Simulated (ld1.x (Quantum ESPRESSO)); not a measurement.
The numbers below are computed, except where a source is named.
## Pseudopotentials across the periodic table

Generated with ld1.x 7.5 (TM, RRKJ, ultrasoft, PAW), atompaw 4.2 or ONCVPSP 4.0.1. The cutoff is in Ry: for ld1.x and atompaw files where the sum of valence levels is converged to 10 mRy in a Bessel basis, for ONCV files where the hardest occupied wave has 1 mHa per electron of residual kinetic energy. The error is the largest all-electron minus pseudo excitation energy over each file’s own four to seven test configurations (ionisations up to +4, promotions, holes and added fractions of an electron), all of which were solved. The labels leave out finer settings (local radius, basis sizes, second energies), which also bear on the numbers. Spin-polarised tests are not counted. The rows are a selection from randomly drawn settings: files with unsolved tests, undetermined cutoffs or missed reference levels are left out.

A true bound ghost makes a file unfit for plane-wave use even where its test errors are small: the radial tests pick states by their node count and pass the ghost by.

```tsv
element	potential	cutoff (Ry)	largest error (meV)	bound ghosts
Mg	ultrasoft, PBE, non-relativistic, rc 2.65/2.70/2.85 (spd), local smoothed, core correction yes, reference 3s1 3p0	6	+27	none
Al	PAW, LDA (PZ), non-relativistic, rc 2.10/2.50/1.95 (spd), local smoothed, core correction yes, reference 3s1 3p0	6	-19	none
Cl	ultrasoft, PBEsol, scalar-relativistic, rc 1.45/1.30 (sp), local smoothed, core correction no, reference 3s2 3p4.75	21	+104	none
Ga	TM, LDA (PZ), scalar-relativistic, rc 1.94/1.84/2.00 (spd), local p, core correction yes, reference 4s2 4p0.5	15	-160	s, d
Mo	TM, LDA (PZ), scalar-relativistic, rc 3.00/1.90/1.95 (spd), local d, core correction yes, reference 4p6 4d5 5s1 5p0	40	-104	s
Hf	TM, LDA (PZ), scalar-relativistic, rc 3.05/3.15/2.55 (spd), local p, core correction yes, reference 5d2 6s1.5 6p0	21	-71	none
Pb	ultrasoft, PBE, scalar-relativistic, rc 2.05/2.75/1.65 (spd), local smoothed, core correction yes, reference 5d10 6s1 6p3	45	-84	none
Ra	TM semilocal, PBE, scalar-relativistic, rc 3.65/3.85/4.20 (spd), local p, core correction yes, reference 6d0 7s1 7p0	6	-34	none
```

Question: Fill in the row for Pb: PAW, PBE, scalar-relativistic, rc 2.05/3.10/1.25 (spd), local smoothed, core correction yes, reference 5d10 6s1.75 6p2.25.

Answer: cutoff 70 Ry, largest error -79 meV, bound ghosts: s.

Time and hardware: 9 timed runs behind this took 0.77 to 3.4 s of wall time each (median 1.7 s), on one thread (processor not recorded).
